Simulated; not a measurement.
Relaxation of W(C5H4Me)2H2 (C₁₂H₁₆W) (charge 0, singlet) with RKS PBE-D4/def2-SVP.

Positions (Å) and forces (eV/Å) at steps 10, 11, 13 of 13:

```xyz
29
step=10 energy=-14507.7864 eV
W    -0.274   -0.354   -0.035   -0.049    0.159   -0.014
C     0.403   -0.037    2.219   -0.041   -0.060   -0.010
C     1.740    0.424    2.726    0.010    0.020   -0.148
C    -0.728    0.801    1.876   -0.004   -0.128    0.062
C    -1.836   -0.081    1.544    0.088   -0.017   -0.003
C    -1.376   -1.454    1.648   -0.025    0.077   -0.008
C    -0.004   -1.403    2.070   -0.016    0.057   -0.036
H     2.543   -0.278    2.418   -0.063    0.071    0.035
H     1.739    0.478    3.834   -0.023    0.006    0.040
H     1.998    1.430    2.332   -0.032   -0.099    0.043
H    -0.761    1.895    1.971    0.012   -0.108   -0.023
H    -2.861    0.241    1.314    0.101   -0.046    0.014
H    -1.974   -2.363    1.497    0.066    0.084    0.032
H     0.641   -2.278    2.234   -0.048    0.119   -0.007
C     0.323    0.545   -2.174   -0.014   -0.003    0.062
C     1.575    1.279   -2.561    0.061   -0.028    0.101
C     0.076   -0.861   -2.302   -0.066    0.036   -0.004
C    -1.284   -1.149   -1.912    0.023    0.047   -0.006
C    -1.880    0.118   -1.525    0.074   -0.062   -0.008
C    -0.877    1.158   -1.668    0.004   -0.098    0.013
H     1.719    2.186   -1.935   -0.023   -0.137   -0.091
H     1.510    1.602   -3.623    0.023   -0.021    0.020
H     2.475    0.636   -2.446   -0.125    0.088   -0.040
H     0.811   -1.604   -2.643   -0.063    0.094    0.020
H    -1.786   -2.123   -1.990    0.051    0.106    0.007
H    -2.927    0.269   -1.233    0.082    0.000   -0.019
H    -1.014    2.236   -1.499    0.008   -0.126   -0.018
H     1.261    0.400    0.018    0.009   -0.026    0.021
H     0.767   -1.714   -0.155   -0.022   -0.005   -0.034
29
step=11 energy=-14507.7969 eV
W    -0.274   -0.346   -0.034   -0.006    0.069   -0.102
C     0.399   -0.034    2.223   -0.003   -0.021    0.029
C     1.722    0.449    2.738    0.045    0.033   -0.061
C    -0.743    0.784    1.895    0.003   -0.003    0.003
C    -1.833   -0.109    1.549   -0.026    0.034   -0.002
C    -1.353   -1.471    1.641   -0.034   -0.050   -0.034
C     0.018   -1.402    2.060    0.007   -0.027   -0.001
H     2.541   -0.232    2.431   -0.022    0.029    0.018
H     1.712    0.494    3.847   -0.015    0.007    0.025
H     1.959    1.461    2.353   -0.011   -0.044    0.026
H    -0.793    1.875    1.994    0.010   -0.042   -0.015
H    -2.861    0.197    1.318    0.041   -0.019    0.015
H    -1.937   -2.387    1.489    0.032    0.031    0.014
H     0.677   -2.264    2.219   -0.010    0.049   -0.008
C     0.327    0.540   -2.176    0.003    0.017    0.035
C     1.587    1.250   -2.573    0.059    0.000    0.052
C     0.057   -0.857   -2.311   -0.002   -0.024    0.005
C    -1.300   -1.127   -1.908   -0.028   -0.006   -0.035
C    -1.875    0.145   -1.519   -0.017   -0.013    0.044
C    -0.861    1.169   -1.664   -0.009   -0.002    0.046
H     1.756    2.149   -1.946   -0.014   -0.068   -0.050
H     1.520    1.578   -3.633    0.013   -0.015    0.012
H     2.472    0.589   -2.470   -0.052    0.043   -0.025
H     0.776   -1.606   -2.665   -0.013    0.037    0.013
H    -1.816   -2.092   -1.986    0.026    0.047    0.008
H    -2.917    0.311   -1.221    0.036    0.003   -0.011
H    -0.983    2.246   -1.494   -0.001   -0.057   -0.016
H     1.267    0.396    0.034    0.005   -0.006   -0.011
H     0.758   -1.708   -0.193   -0.016   -0.002    0.027
29
step=13 energy=-14507.8020 eV
W    -0.272   -0.345   -0.040   -0.001   -0.022   -0.002
C     0.394   -0.027    2.229    0.002    0.000    0.000
C     1.691    0.507    2.760    0.004   -0.006    0.004
C    -0.774    0.750    1.908    0.002   -0.007    0.002
C    -1.833   -0.173    1.549    0.008   -0.002    0.004
C    -1.305   -1.520    1.617    0.004    0.007    0.004
C     0.064   -1.405    2.040   -0.003    0.011   -0.002
H     2.542   -0.138    2.469   -0.013    0.005    0.004
H     1.657    0.551    3.870    0.001    0.000   -0.008
H     1.890    1.529    2.384   -0.004   -0.005   -0.003
H    -0.858    1.838    2.009   -0.002    0.004    0.002
H    -2.870    0.099    1.326    0.000    0.001   -0.002
H    -1.857   -2.454    1.466    0.001   -0.001   -0.001
H     0.758   -2.241    2.190    0.000    0.001   -0.002
C     0.334    0.535   -2.174   -0.002    0.001    0.003
C     1.615    1.194   -2.588    0.002    0.003    0.011
C     0.012   -0.849   -2.326   -0.010    0.003   -0.002
C    -1.347   -1.077   -1.911    0.003    0.017    0.003
C    -1.874    0.207   -1.496    0.002   -0.008   -0.004
C    -0.826    1.199   -1.639    0.012   -0.004   -0.011
H     1.834    2.080   -1.962   -0.002   -0.006   -0.004
H     1.545    1.530   -3.645   -0.002   -0.001   -0.001
H     2.472    0.497   -2.508   -0.007    0.002    0.002
H     0.702   -1.616   -2.694    0.000    0.003   -0.004
H    -1.893   -2.023   -1.986   -0.001   -0.001    0.003
H    -2.906    0.407   -1.186    0.006   -0.001   -0.001
H    -0.914    2.277   -1.464    0.000    0.002   -0.001
H     1.278    0.382    0.031   -0.002    0.002   -0.001
H     0.743   -1.715   -0.228    0.004    0.002    0.006
```

In the def2 sets W takes a core potential; there is no spin–orbit coupling.

Timing: the PBE-D4/def2-SVP relaxation behind this (29 atoms in its input) took 49 s of wall time on one NVIDIA H100 GPU, with 2 threads of AMD EPYC 7R13. Command: `dft run in.yaml --threads 2 --pin off --events-out ev --progress --plain --max-ram 32768MiB --backend cuda --devices 0, --max-vram 18GiB`. The host and GPU were shared, and the program was a development build.
